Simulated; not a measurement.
Ra, 88 electrons, occupied as [Hg] 6p5.75 7s2 7p0.25 (fractional occupations, a model configuration). Method: non-relativistic Kohn-Sham, AM05, spin-unpolarised, spherical densities, point nucleus; relativity is left out, which matters for an element this heavy; computed with a radial shooting solver on a logarithmic mesh with Libxc functionals.

Local quantities along the radius. ELF = 1/(1 + alpha^2) is the electron localisation function; alpha = (tau - tau_W)/tau_unif compares the Pauli kinetic energy density with that of the uniform gas; r v_xc is r times the local exchange-correlation potential (hartree bohr); -r V(r) is the screened charge that the Kohn-Sham potential presents (atomic units).

| r (bohr) | ELF | alpha | r v_xc | -r V(r) |
|---|---|---|---|---|
| 0.001105 | 0.999 | 0.02586 | -0.08294 | 87.40 |
| 0.001546 | 0.999 | 0.02871 | -0.1125 | 87.15 |
| 0.002163 | 0.999 | 0.03324 | -0.1513 | 86.81 |
| 0.003003 | 0.998 | 0.04060 | -0.1995 | 86.35 |
| 0.004202 | 0.997 | 0.05404 | -0.2600 | 85.70 |
| 0.00588 | 0.994 | 0.08059 | -0.3301 | 84.80 |
| 0.008162 | 0.981 | 0.1378 | -0.4021 | 83.61 |
| 0.01142 | 0.924 | 0.2863 | -0.4685 | 81.98 |
| 0.01598 | 0.682 | 0.6821 | -0.5143 | 79.82 |
| 0.02237 | 0.361 | 1.331 | -0.5533 | 77.02 |
| 0.03105 | 0.413 | 1.192 | -0.6589 | 73.56 |
| 0.04345 | 0.676 | 0.6926 | -0.8062 | 69.13 |
| 0.0608 | 0.643 | 0.7452 | -0.9127 | 63.72 |
| 0.0844 | 0.389 | 1.254 | -0.9647 | 57.48 |
| 0.1181 | 0.570 | 0.8692 | -1.125 | 50.23 |
| 0.1653 | 0.631 | 0.7641 | -1.231 | 42.34 |
| 0.2294 | 0.316 | 1.473 | -1.217 | 34.31 |
| 0.321 | 0.674 | 0.6955 | -1.439 | 26.27 |
| 0.4492 | 0.589 | 0.8359 | -1.410 | 19.25 |
| 0.6236 | 0.296 | 1.541 | -1.224 | 13.74 |
| 0.8727 | 0.715 | 0.6315 | -1.330 | 9.344 |
| 1.221 | 0.373 | 1.297 | -1.135 | 6.035 |
| 1.695 | 0.481 | 1.039 | -1.071 | 3.914 |
| 2.372 | 0.700 | 0.6548 | -1.010 | 2.499 |
| 3.319 | 0.128 | 2.608 | -0.7250 | 1.489 |
| 4.608 | 0.479 | 1.044 | -0.7652 | 1.089 |
| 6.448 | 0.903 | 0.3275 | -0.6828 | 0.7620 |
| 9.023 | 0.327 | 1.433 | -0.4437 | 0.4532 |
| 12.53 | 0.006 | 13.28 | -0.2686 | 0.2692 |
| 17.53 | 0.000 | 146.9 | -0.1484 | 0.1484 |

On this mesh the ELF has minima near r = 0.026, 0.084, 0.23, 0.62, 1.4, 3.3 bohr, which separate the shells, and maxima near 0.051 (0.71), 0.14 (0.68), 0.38 (0.72), 0.87 (0.71), 2.0 (0.71), 6.4 (0.90).

Cost: the calculation behind this needed 0.14 s of wall time on one thread of Arm Neoverse V2. The host was shared, so the time is rough.
